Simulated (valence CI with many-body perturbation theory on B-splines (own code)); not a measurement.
## Ts LXXXVII: calculated level list

Method: configuration interaction combined with many-body perturbation theory (CI+MBPT): three valence electrons over a frozen Dirac-Fock core [Ar] 3d10, radial functions for each j: 11 s, 11 p, 9 d, 7 f, 5 g, 2 h, 1 i, with the one-electron correlation potential Σ1, the two-electron term Σ2, the three-electron term Σ3, Breit, model QED; selected CI, second order for the rest (own B-spline code, finite nucleus).

No measured spectrum was set against this ion. As an estimate, large intervals hold to a few tenths of a per cent, small ones and those within an open d or f shell to about a per cent. The list stops below the first excitations out of the core. The start configuration was taken from a lighter ion of the sequence.

Levels 1 to 45 of 63, with energies above the lowest level, (4s^2 4p1/2) J=1/2. "Leading %" is the weight of the configuration and term that name the level; weights of strongly mixed levels are sums over their largest components and can fall short. In the jj column 3d3/2^4 stands for four electrons in 3d with j = 3/2. Lifetimes count E1, E2, E3, M1 and M2 decay at the calculated energies, and are blank where another channel may lead or the interval is too uncertain; long ones can be off by a factor of two.

```
No.  Configuration  Term    J  E (Ry)  Leading %  Lifetime   Second component              Leading jj
  1         4s2.4p   2P°  1/2    0.00        100                                   4s^2 4p1/2 (100 %)
  2         4s.4p2    4P  1/2   16.26         46   8.18 ps     33 % 4s.4p2 2S      4s 4p1/2^2 (100 %)
  3         4s2.4p   2P°  3/2   92.69        100   38.0 ps                         4s^2 4p3/2 (100 %)
  4         4s.4p2    4P  3/2  106.85         86   1.14 ps     11 % 4s.4p2 2D  4s 4p1/2 4p3/2 (100 %)
  5         4s.4p2    2D  5/2  108.12         65   17.7 ps     34 % 4s.4p2 4P  4s 4p1/2 4p3/2 (100 %)
  6         4s.4p2    2D  3/2  109.60         54   27.3 fs     39 % 4s.4p2 2P   4s 4p1/2 4p3/2 (96 %)
  7         4s.4p2    2P  1/2  109.84         67   16.6 fs     32 % 4s.4p2 4P  4s 4p1/2 4p3/2 (100 %)
  8         4s2.4d    2D  3/2  116.88         95   13.6 fs                          4s^2 4d3/2 (95 %)
  9            4p3   2P°  3/2  125.85         47   39.7 fs       26 % 4p3 2D°    4p1/2^2 4p3/2 (95 %)
 10       4s.4p.4d   4F°  3/2  129.81         74    411 fs  19 % 4s.4p.4d 2D°   4s 4p1/2 4d3/2 (98 %)
 11       4s.4p.4d   2F°  5/2  131.09         38   6.23 ps  37 % 4s.4p.4d 4F°  4s 4p1/2 4d3/2 (100 %)
 12         4s2.4d    2D  5/2  132.40         99    329 fs                          4s^2 4d5/2 (99 %)
 13       4s.4p.4d   4D°  1/2  132.90         52   14.6 fs  42 % 4s.4p.4d 2P°  4s 4p1/2 4d3/2 (100 %)
 14       4s.4p.4d   2P°  3/2  133.28         33   11.8 fs  26 % 4s.4p.4d 4D°   4s 4p1/2 4d3/2 (97 %)
 15       4s.4p.4d   4P°  5/2  146.68         38    339 fs  32 % 4s.4p.4d 4D°  4s 4p1/2 4d5/2 (100 %)
 16       4s.4p.4d   2F°  7/2  147.75         42    378 fs  35 % 4s.4p.4d 4F°   4s 4p1/2 4d5/2 (99 %)
 17         4p2.4d    2D  3/2  148.41         44   2.12 ps     32 % 4p2.4d 4F    4p1/2^2 4d3/2 (99 %)
 18       4s.4p.4d   2F°  5/2  148.52         49    345 fs  25 % 4s.4p.4d 2D°   4s 4p1/2 4d5/2 (99 %)
 19       4s.4p.4d   2P°  3/2  148.70         40    228 fs  30 % 4s.4p.4d 2D°   4s 4p1/2 4d5/2 (99 %)
 20         4s2.4f   2F°  5/2  156.26         99    518 fs                          4s^2 4f5/2 (99 %)
 21         4s2.4f   2F°  7/2  161.44         99   1.10 ps                          4s^2 4f7/2 (99 %)
 22         4p2.4d    2D  5/2  165.12         37    347 fs     18 % 4p2.4d 4D    4p1/2^2 4d5/2 (98 %)
 23       4s.4p.4f    4G  5/2  170.29         67    470 fs   11 % 4s.4p.4f 2F  4s 4p1/2 4f5/2 (100 %)
 24       4s.4p.4f    2G  7/2  171.42         37    508 fs   36 % 4s.4p.4f 4G   4s 4p1/2 4f5/2 (99 %)
 25       4s.4p.4f    2D  5/2  172.10         31    493 fs   25 % 4s.4p.4f 2F   4s 4p1/2 4f5/2 (99 %)
 26       4s.4p.4f    4F  3/2  172.14         46    415 fs   42 % 4s.4p.4f 2D  4s 4p1/2 4f5/2 (100 %)
 27       4s.4p.4f    4D  7/2  175.76         39   1.20 ps   28 % 4s.4p.4f 4F  4s 4p1/2 4f7/2 (100 %)
 28       4s.4p.4f    2G  9/2  176.89         42   1.30 ps   32 % 4s.4p.4f 4G  4s 4p1/2 4f7/2 (100 %)
 29       4s.4p.4f    2G  7/2  177.24         43   1.12 ps   28 % 4s.4p.4f 2F  4s 4p1/2 4f7/2 (100 %)
 30       4s.4p.4f    2D  5/2  177.46         42    897 fs   29 % 4s.4p.4f 2F   4s 4p1/2 4f7/2 (98 %)
 31         4p2.4f   2F°  5/2  188.67         42    417 fs    29 % 4p2.4f 4G°   4p1/2^2 4f5/2 (100 %)
 32         4p2.4f   2F°  7/2  194.18         38    946 fs    17 % 4p2.4f 4F°   4p1/2^2 4f7/2 (100 %)
 33         4s.4p2    4P  5/2  200.19         65   67.4 fs     34 % 4s.4p2 2D      4s 4p3/2^2 (100 %)
 34         4s.4p2    2S  1/2  202.48         67   23.2 fs     21 % 4s.4p2 4P      4s 4p3/2^2 (100 %)
 35         4s.4p2    2P  3/2  202.82         57   11.2 fs     32 % 4s.4p2 2D      4s 4p3/2^2 (100 %)
 36            4p3   4S°  3/2  217.78         55   12.3 fs       44 % 4p3 2D°    4p1/2 4p3/2^2 (98 %)
 37            4p3   2D°  5/2  217.98         93   17.3 fs                       4p1/2 4p3/2^2 (93 %)
 38            4p3   2P°  1/2  219.12         95   15.0 fs                       4p1/2 4p3/2^2 (95 %)
 39       4s.4p.4d   4D°  3/2  223.75         45   17.7 fs  33 % 4s.4p.4d 4P°  4s 4p3/2 4d3/2 (100 %)
 40       4s.4p.4d   4P°  1/2  223.81         82   20.0 fs  16 % 4s.4p.4d 4D°  4s 4p3/2 4d3/2 (100 %)
 41       4s.4p.4d   4D°  5/2  223.86         41   15.2 fs  25 % 4s.4p.4d 4F°   4s 4p3/2 4d3/2 (96 %)
 42       4s.4p.4d   2F°  7/2  224.42         47   19.8 fs  42 % 4s.4p.4d 4F°   4s 4p3/2 4d3/2 (99 %)
 43       4s.4p.4d   2D°  3/2  226.06         58   9.03 fs  17 % 4s.4p.4d 4P°   4s 4p3/2 4d3/2 (98 %)
 44       4s.4p.4d   2F°  5/2  226.47         64   8.06 fs  16 % 4s.4p.4d 2D°   4s 4p3/2 4d3/2 (97 %)
 45       4s.4p.4d   2P°  1/2  226.75         70   7.91 fs  23 % 4s.4p.4d 4D°   4s 4p3/2 4d3/2 (96 %)
```

The ionisation energy to 4s2 1S_0 of the next ion comes out as 8895.3 eV. All 63 levels together are meant to be complete up to 254.23 Ry.

The run behind this took 78 s of wall time on one thread of Intel Xeon 6975P-C (Granite Rapids). The host was shared with other jobs, which can slow a run.
